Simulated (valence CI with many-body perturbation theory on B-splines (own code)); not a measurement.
## Fl XLIV: magnetic and hyperfine properties of the levels

Method: valence CI with perturbative core correlation (CI+MBPT): three valence electrons over a frozen Dirac-Fock core [Xe] 4f14, radial functions for each j: 7 s, 7 p, 8 d, 6 f, 4 g, 1 h, with the one-electron correlation potential Σ1 (screened to all orders), the two-electron term Σ2, the three-electron term Σ3, Breit, model QED; selected single and double excitations, second order for the rest, scaled by the run's own slope (own B-spline code, finite nucleus).

No measured spectrum was set against this ion. As an estimate, large intervals hold to a few tenths of a per cent, small ones and those within an open d or f shell to about a per cent. Excitations out of the core, of the other parity, are not computed and may begin above about 138 eV (a cautious bound); beyond it only levels of the ground parity were kept, without lifetimes. The start configuration was taken from a lighter ion of the sequence.

A/g_I is the dipole constant over the nuclear g factor μ/I (μ in nuclear magnetons, uniformly magnetised nucleus), B/Q the quadrupole constant per barn. Both hold the static response of the core; the bare values leave it out. Large factors of s and p1/2 electrons are usually good to 5 to 10 %; those of open d and f shells near neutrality can be off by tens of per cent, and small factors of p3/2, d and f electrons come from cancelling terms and can be off by a factor of two or in sign, in half-filled shells by more. B is blank for J = 1/2, where it vanishes, and for nearly pure S terms. Energies count from the lowest level.

Levels are named by their leading jj configuration (3d3/2^4 stands for four electrons in 3d with j = 3/2), which in mixed levels can hold well under half, so a name can repeat and another be missing. Letters in brackets count levels of one name in rising energy.

```
                    Level  E (cm⁻¹)      g  A/g_I (MHz)  A/g_I bare  B/Q (MHz/b)  B/Q bare
          (5d3/2^3) J=3/2         0  0.759        43700       43800       -38000    -35500
(5d3/2^2 5d5/2) J=5/2 [a]    342670  1.064        21400       24000       -21300    -20200
    (5d3/2^2 5d5/2) J=3/2    356500  1.158        15200       18900        -3980     -3600
    (5d3/2^2 5d5/2) J=1/2    371800  1.779       -31200      -22800                       
    (5d3/2^2 5d5/2) J=9/2    371830  1.027        25100       27700        35500     31500
    (5d3/2^2 5d5/2) J=7/2    372630  1.034        24200       26800        14800     13000
(5d3/2^2 5d5/2) J=5/2 [b]    436370  1.206        11800       15900        59900     54400
(5d3/2 5d5/2^2) J=7/2 [a]    709240  1.144        15100       18100        -9070     -8680
    (5d3/2 5d5/2^2) J=9/2    724580  1.133        16800       20100         5710      4300
(5d3/2 5d5/2^2) J=3/2 [a]    734420  1.100        19900       23200       -32400    -29600
    (5d3/2 5d5/2^2) J=1/2    742580  1.549       -17600      -12400                       
(5d3/2 5d5/2^2) J=5/2 [a]    743110  1.340         -463        3780        35700     32500
   (5d3/2 5d5/2^2) J=11/2    750250  1.086        20100       23000        69400     63600
(5d3/2 5d5/2^2) J=7/2 [b]    771080  1.078        21200       24200        15700     14900
(5d3/2 5d5/2^2) J=5/2 [b]    771770  1.074        22100       25300       -12900    -11800
(5d3/2 5d5/2^2) J=3/2 [b]    825720  0.851        39100       40700        47500     43700
          (5d5/2^3) J=9/2   1091100  1.180        12200       15500         2190      2080
          (5d5/2^3) J=3/2   1124000  1.175        12400       15600          779       733
          (5d5/2^3) J=5/2   1151100  1.181        12200       15500         1920      1830
```

The run behind this needed 85 s on one thread of Intel Xeon at 2.3 GHz. The host was shared with other jobs, which can slow a run.
